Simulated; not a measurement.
`[AlH2][O][GaH][CH]=S` + `N=CO` → `N=C[O][AlH2]` + `[OH][GaH][CH]=S`  (ligand exchange at the Al–O bond)

Isolated molecules relaxed with PBE0-D4/def2-TZVP; ΔE leaves out vibrations. CCSD(T)/CBS adds triple-zeta CCSD(T) − MP2 to the extrapolated MP2 energy (def2 sets, frozen cores). This one scheme is used for every species. DFT in def2-TZVPP. For Ga outer-core shells are correlated without core-valence functions, which leaves a few kJ/mol of doubt a bond. Scalar relativity is left out up to krypton. Each species was taken in one conformer, which may not be the lowest.

| level | ΔE (kJ/mol) | difference from CCSD(T)/CBS |
| --- | --- | --- |
| BLYP-D4 | 30.2 | -2.1 |
| B97M-V | 35.7 | 3.4 |
| revPBE | 30.9 | -1.4 |
| BHLYP | 35.9 | 3.6 |
| CAM-B3LYP | 34.9 | 2.6 |
| CCSD(T)/def2-SVP | 42.0 | 9.7 |
| MP2/def2-TZVPP | 35.8 | 3.5 |
| HF/def2-QZVPP | 38.9 | 6.6 |
| SCS-MP2/def2-QZVPP | 34.5 | 2.2 |
| MP2/CBS(def2) | 33.7 | 1.4 |
| CCSD(T)/CBS | 32.3 | 0 |

Largest T1 diagnostic among the species: 0.016.

At CCSD(T), def2-SVP lies +9.7 kJ/mol from the extrapolated value and def2-TZVPP +2.1 kJ/mol. From BLYP to BHLYP (50 % exact exchange), in def2-TZVPP and without D4, ΔE moves by +4.9 kJ/mol.

CCSD(T)/CBS has its own doubt, a few kJ/mol and more with outer-core shells, so smaller differences from it don't rank the levels.

Wall times of runs on species here (6 to 9 atoms): BLYP-D4/def2-TZVPP single point (4 runs), 0.75 to 3.1 s each on 2 to 4 threads; CCSD(T)/def2-QZVPP single point, 9.2 min on 2 threads. They ran on various Arm Neoverse and Intel Xeon processors. The hosts were shared, and the program was a development build.
